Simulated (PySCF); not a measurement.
NICS in one family of compounds.

NICS is the negative of the GIAO shielding at a point without a nucleus: at the ring centre (0) and 1 Å above and below it (1); zz is the component along the ring normal. Level: GIAO PBE0/pcSseg-1 (PySCF, non-relativistic, gas phase) on the PBE0-D3(BJ)/def2-SVP geometries, one conformer each. Spin–orbit coupling is left out although an atom past zinc is present. Atom numbers follow the mapped SMILES.

Question: Order these rings by mean NICS(1)zz, lowest (most negative) first (ppm).
A. ring C1–C2–O3–C4–C10 in `[cH:1]1[cH:2][o:3][c:4]([Ga:5]2[CH2:6][CH2:7][CH2:8][CH2:9]2)[cH:10]1`
B. ring Ga2–C3–C4–C5–C6 in `[Cl:1][Ga:2]1[CH2:3][CH2:4][CH2:5][CH2:6]1`
C. ring C1–C2–S3–C4–C10 in `[cH:1]1[cH:2][s:3][c:4]([Ga:5]2[CH2:6][CH2:7][CH2:8][CH2:9]2)[cH:10]1`

Answer: C (-29.6), A (-27.8), B (-2.2).

```json
{"SMILES": "c1cs[c]([Ga]2[CH2]CC[CH2]2)c1", "ring": "5-membered ring with S; formal bonds all aromatic", "NICS(0)": "-12.9", "NICS(1)": "-12.2", "NICS(1)zz": "-29.6", "HOMA": "0.87", "rms pucker (Å)": "0.00", "ring atoms with four or more neighbours": "0"}
{"SMILES": "c1co[c]([Ga]2[CH2]CC[CH2]2)c1", "ring": "5-membered ring with O; formal bonds all aromatic", "NICS(0)": "-11.9", "NICS(1)": "-10.9", "NICS(1)zz": "-27.8", "HOMA": "0.38", "rms pucker (Å)": "0.00", "ring atoms with four or more neighbours": "0"}
{"SMILES": "[Cl][Ga]1[CH2]CC[CH2]1", "ring": "5-membered ring with Ga; formal bonds all single", "NICS(0)": "-3.8", "NICS(1)": "-3.2", "NICS(1)zz": "-2.2", "HOMA": "–", "rms pucker (Å)": "0.18", "ring atoms with four or more neighbours": "4"}
```

NICS(0) gives the same order. The isotropic NICS(1) gives the same order. HOMA uses Krygowski's 1993 parameters; it is left out where a ring has a four-coordinate atom, a triple bond, no multiple bond or a kind of bond without parameters. NICS(1) and NICS(1)zz are means over the two faces.

Cost: 3 timed runs behind this (PBE0/pcSseg-1 NMR shielding; inputs of 14 to 21 atoms) needed 18 s to 2.1 min of wall time each, on one thread of Arm Neoverse N1 or Arm Neoverse V2. The hosts were shared with other jobs.
